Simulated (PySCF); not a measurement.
Species: C3H6FNO2.
Numbering: `[CH3:1][O:2][C@@H:3]([F:4])[C:5]([NH2:6])=[O:7]` (hydrogens: H8, H9, H10 on C1; H11 on C3; H12, H13 on N6)

Cartesian coordinates in Å at the PBE0-D3(BJ)/def2-SVP level; atoms count from 1:
```xyz
13
C3H6FNO2 angstrom
C     -2.0976   -0.1945    0.0173
O     -0.7641   -0.1150   -0.4296
C      0.1340    0.2778    0.5174
F      0.3459   -0.7505    1.4169
C      1.4495    0.6239   -0.1830
N      2.0729   -0.4459   -0.7186
O      1.8469    1.7663   -0.2398
H     -2.2109   -0.9489    0.8126
H     -2.4486    0.7825    0.3957
H     -2.7128   -0.4839   -0.8441
H     -0.2047    1.1582    1.0936
H      2.9401   -0.3092   -1.2200
H      1.6839   -1.3736   -0.6289
```

Method used: PySCF 2.14.0, density-fitted response routines, TDDFT CAM-B3LYP/def2-SVPD, vertical, gas phase, core orbitals frozen in the response.

Ground-to-excited transition dipoles (e·a0, same axes as the geometry; the sign carries no meaning), for the states with f of 0.002 or more among the lowest 6:

```json
{"state": "S2", "E (eV)": "7.393", "μx": "0.077", "μy": "0.714", "μz": "0.153"}
{"state": "S3", "E (eV)": "7.598", "μx": "0.111", "μy": "-0.150", "μz": "0.183"}
{"state": "S4", "E (eV)": "7.838", "μx": "0.397", "μy": "-0.695", "μz": "-0.325"}
{"state": "S5", "E (eV)": "8.201", "μx": "-0.436", "μy": "0.110", "μz": "0.054"}
{"state": "S6", "E (eV)": "8.420", "μx": "-0.023", "μy": "0.243", "μz": "0.073"}
```

Q: What oscillator strength does each state have?

A: f = (2/3) ΔE |μ|² with ΔE in hartree (27.2114 eV).

| state | \|μ\|² (au) | \|μ\| (D) | f |
| --- | --- | --- | --- |
| S2 | 0.540 | 1.87 | 0.098 |
| S3 | 0.068 | 0.66 | 0.013 |
| S4 | 0.746 | 2.20 | 0.143 |
| S5 | 0.205 | 1.15 | 0.041 |
| S6 | 0.065 | 0.65 | 0.013 |

Q: Which bond between heavy atoms lies closest to the direction of the S4 transition dipole?

A: C5–N6, at 1° from it; next C5–O7 at 54°.

Q: What angle do the transition dipoles of S4 and S6 make?

A: |cos θ| = |μa·μb| / (|μa| |μb|) = 0.92, so θ ≈ 24° (taken between 0 and 90°, since the signs are arbitrary).

Q: How is the summed strength of these states shared among x, y and z?

A: (2/3) Σ ΔE μα² gives 0.072 for x, 0.204 for y and 0.033 for z, 0.308 in all.

Q: What peak molar absorption coefficient would the strongest computed level give as a lone Gaussian band 0.4 eV wide at half height?

A: ε(max) = 2.175×10⁸ f / FWHM, with the width in cm⁻¹. S4: 2.175×10⁸ × 0.1433 / 3226 ≈ 9700 L mol⁻¹ cm⁻¹.

On one thread, Arm Neoverse N1 (aarch64), shared host with 64 logical CPUs at a one-minute load of 55, this took 62 s of wall time and 0.91 GiB of memory at its peak.

One conformer stands for the species.
